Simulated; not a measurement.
[W(SCN)(CO)5]- (WC₆SNO₅⁻), relaxed as a triplet with UKS PBE-D4/def2-SVP, starting from the PBE-D4/def2-SVP geometry of the charge -1 singlet. Force threshold 0.03 eV/Å.

In the def2 sets W takes a core potential; there is no spin–orbit coupling. The highest occupied level of the charge -1 triplet lies above zero (up to 0.67 eV). It is a level of α spin, whose loss leaves a doublet; that state wasn't run at this geometry and level. The electron is either unbound and held by the finite basis, or the level is raised by self-interaction error. The relaxation made no stability test and no search for a lower SCF solution. At PBE-D4/def2-SVP a singlet of charge -1 lies 2.20 eV below the triplet, each at its own geometry.

Start:

Cartesian coordinates in Å:
```
W 0.145 0.330 0.260
S 1.246 -1.351 -1.477
C -0.053 -2.281 -2.010
N -0.935 -2.962 -2.416
C -0.663 1.595 1.564
O -1.149 2.340 2.335
C -0.861 -1.275 1.087
O -1.415 -2.181 1.562
C 1.199 1.855 -0.627
O 1.798 2.724 -1.127
C -1.402 0.623 -1.079
O -2.267 0.802 -1.837
C 1.729 -0.014 1.522
O 2.628 -0.203 2.243
```

(1) Estimate the energy that the relaxation releases and the steps that it takes.

(2) Does the start keep its bonding?

(3) Predict the relaxed structure.

Answers

(1) 0.08 eV, in 8 steps; 55 s on 4 threads of Arm Neoverse V1 on a shared host. No frequencies were taken in this run, so the end may be a saddle point.

(2) By distances, no bond broke or formed. The bond that changes most is W1–C9, from 2.05 to 2.07 Å (atoms count from 1).

(3) 
Cartesian coordinates in Å:
```
W 0.1159 0.3476 0.2782
S 1.2341 -1.3204 -1.4638
C 0.0614 -2.3494 -2.0860
N -0.7746 -3.0715 -2.5196
C -0.6621 1.6265 1.5956
O -1.1189 2.3788 2.3703
C -0.9817 -1.2337 1.0616
O -1.6299 -2.0907 1.5300
C 1.2678 1.8281 -0.6050
O 1.9152 2.6899 -1.0726
C -1.4970 0.5853 -1.0102
O -2.4326 0.7433 -1.6983
C 1.7829 0.0115 1.4639
O 2.7194 -0.1452 2.1559
```
Bond lengths: 5 × C–W 1.99 to 2.08 Å; 5 × C–O 1.17 Å; 1 × S–W 2.66 Å; 1 × C–S 1.68 Å; 1 × C–N 1.19 Å.
